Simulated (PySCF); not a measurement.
Isomers of C8H11N, one GFN2-xTB conformer each. Single-point energies are computed at PBE0/pcSseg-1 (PySCF, gas phase, no added dispersion term), electronic only.

Task: Rank them by PBE0/pcSseg-1 energy, lowest first (kcal/mol).
A. `[CH3:1][c:2]1[cH:3][cH:4][c:5]([CH2:6][NH2:7])[cH:8][cH:9]1` with C4–C5–C6–N7 -88°, C5–C6–N7–H -59° and 59° (4-methylbenzylamine)
B. `[CH3:1][CH2:2][c:3]1[cH:4][cH:5][cH:6][cH:7][c:8]1[NH2:9]` with C1–C2–C3–C4 -94°
C. `N#C[C@@H]1CC[C@H]2C[C@@H]1C2`
D. `Cc1cccc(C)c1N`
E. `[CH2:1]=[N:2][C@@:3]12[CH:4]=[CH:5][C@@H:6]([CH2:7][CH2:8]1)[CH2:9]2` with C1–N2–C3–C4 32°
F. `[CH3:1][CH:2]([CH3:3])[c:4]1[cH:5][cH:6][cH:7][cH:8][n:9]1` with C1–C2–C4–C5 119°
G. `[CH3:1]/[CH:2]=[CH:3]\[CH:4]=[CH:5]\[C:6]#[C:7][CH2:8][NH2:9]` with C2–C3–C4–C5 180°, C7–C8–N9–H -59° and 59°
H. `C#C[C@@H]1C[C@@H]2CC[C@H]1N2`

Result: D (0.0), B (3.4), F (6.5), A (8.9), C (32.8), E (47.9), H (59.3), G (76.2).

As drawn, the lowest has an aromatic ring, which the highest lacks; the highest has a C≡C bond and a C=C bond outside aromatic rings, which the lowest lacks. Neighbours under 2.5 kcal/mol apart (CC(C)c1ccccn1 and Cc1ccc(CN)cc1) can change places with a better method, another conformer or zero-point energy. GFN2-xTB itself gives, in the same order: 0.0, 3.3, 0.9, 10.0, 19.9, 26.8, 33.2, 75.5. Both levels put the same isomer lowest; measured from each level's own lowest isomer, the values differ by up to 26.1 kcal/mol (C#C[C@@H]1C[C@@H]2CC[C@H]1N2: 33.2 against 59.3).

Task: Which frontier levels, dipoles and rotational constants go with these structures?

Result: 
| SMILES | HOMO (eV, PBE0/pcSseg-1) | LUMO (eV) | dipole (D) | A, B, C (MHz) |
| --- | --- | --- | --- | --- |
| Cc1cccc(C)c1N | -5.74 | 0.31 | 1.88 | 2299, 1767, 1013 |
| CCc1ccccc1N | -5.81 | 0.11 | 1.81 | 2627, 1452, 1013 |
| CC(C)c1ccccn1 | -7.28 | -0.70 | 1.77 | 3456, 1150, 1058 |
| Cc1ccc(CN)cc1 | -6.47 | -0.21 | 1.67 | 4423, 957.1, 847.8 |
| N#C[C@@H]1CC[C@H]2C[C@@H]1C2 | -8.54 | 0.76 | 4.32 | 3245, 1361, 1178 |
| C=N[C@@]12C=C[C@@H](CC1)C2 | -6.95 | -0.27 | 1.30 | 3297, 1539, 1366 |
| C#C[C@@H]1C[C@@H]2CC[C@H]1N2 | -6.85 | 1.05 | 1.30 | 3079, 1465, 1361 |
| C/C=C\C=C\C#CCN | -6.07 | -1.32 | 1.70 | 4623, 474.3, 445.1 |

Timing: 8 timed runs behind this (PBE0/pcSseg-1 NMR shielding; inputs of 20 atoms) took 31 to 54 s of wall time each (median 39 s), on one thread of Arm Neoverse V1 (where recorded). Some hosts were shared with other jobs, which can slow a run.
